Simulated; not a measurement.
Results of a calculation; reference values are marked as such.
Dispersion coefficients C6 (hartree bohr^6) between ground-configuration atoms and ions, from the Casimir-Polder integral (3/pi) of alpha_A(iw) alpha_B(iw). Level of theory: scalar-relativistic Kohn-Sham, LDA (Slater exchange, Perdew-Wang correlation), spin-unpolarised, spherical densities, finite nucleus; Fermi nuclear charge, rms radius of each element as measured or else 0.836 A^(1/3) + 0.57 fm (a radial shooting solver on a logarithmic mesh with Libxc functionals). Response by self-consistent Sternheimer equations with the Hartree and adiabatic LDA kernel, the relativistic mass of each level held fixed and spin-orbit coupling left out. For heavy and open-shell atoms this level of theory can miss by tens of per cent.

C6     Es3+    Ga+    C3+    Pm+     Rb    Ag+   Fe3+
Es3+  51.54
Ga+   57.50  83.53
C3+   8.655  13.06  2.050
Pm+   138.4  227.0  36.00  709.8
Rb    225.4  425.6  68.49   1539   3887
Ag+   56.32  70.22  10.76  177.1  306.0  64.57
Fe3+  16.09  17.26  2.579  40.95  65.29  17.27  5.057

Static polarisabilities (bohr^3): Es3+ ([Rn] 5f10) 7.280, Ga+ ([Ar] 3d10 4s2) 16.70, C3+ ([He] 2s1) 2.734, Pm+ ([Xe] 4f5 6s1) 78.98, Rb ([Kr] 5s1) 280.4, Ag+ ([Kr] 4d10) 10.74, Fe3+ ([Ar] 3d5) 2.049. The combination rule 2 Ca Cb / ((alpha_b/alpha_a) Ca + (alpha_a/alpha_b) Cb) gives 54.56 for Fe3+-Rb, against 65.29 from the integral.

Timing: 7 timed runs behind this took 0.16 to 1.9 s of wall time each (median 1 s), on one thread (processor not recorded).
